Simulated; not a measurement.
Frontier orbitals of `[CH3][Hf]([CH3])([NH2])[NH2]`.

Cartesian coordinates in Å:
```
C -0.883 0.225 -1.882
Hf -0.099 0.124 0.208
C 1.831 -0.999 0.138
N -1.414 -0.953 1.324
N 0.156 1.984 0.992
H -1.748 0.892 -1.979
H -0.109 0.596 -2.567
H -1.198 -0.757 -2.255
H 1.686 -2.057 -0.113
H 2.373 -0.972 1.091
H 2.498 -0.576 -0.626
H -1.684 -1.905 1.109
H -1.904 -0.664 2.158
H -0.370 2.810 0.740
H 0.865 2.251 1.663
```

The species carries charge 0 and has multiplicity 1. Correlated methods include outer-core shells of Hf, which these sets cover unevenly. Hf: def2 effective core potential. Geometry: relaxed with PBE0-D4/def2-TZVP. It is one conformer, not always the lowest. Basis def2-TZVPP.

Orbital energies of one run (eV). Highest occupied ones, from the top: -5.48, -5.80, -5.90, -6.18, -8.41, -8.81, -8.89, -8.91, -9.03, -9.11, -11.29, -11.43, -15.73, -15.85. Empty: -0.78, -0.77, -0.59, 0.05, 0.55, 0.57.

(1) Which functional gave them?
A. B3LYP
B. ωB97X-V
C. BLYP
D. HSE06 (plane-wave form)

Answers

(1) C. HOMO energies: BLYP -5.48, HSE06 -6.53, B3LYP -6.71, ωB97X-V -9.40 eV.

B3LYP here is the variant with VWN-RPA as its local correlation; programs differ in this.

Wall times of runs on this molecule (15 atoms): PBE0-D4/def2-TZVPP single point, 2.8 s; wB97X-V/def2-TZVPP single point, 6.5 s; PBE0-D4/def2-TZVP relaxation, 33 s; PBE0-D4/def2-TZVP vibrational analysis, 2.6 min. They ran on 4 threads of Intel Xeon 6975P-C. The hosts were shared, so the times are rough. The program was a development build.
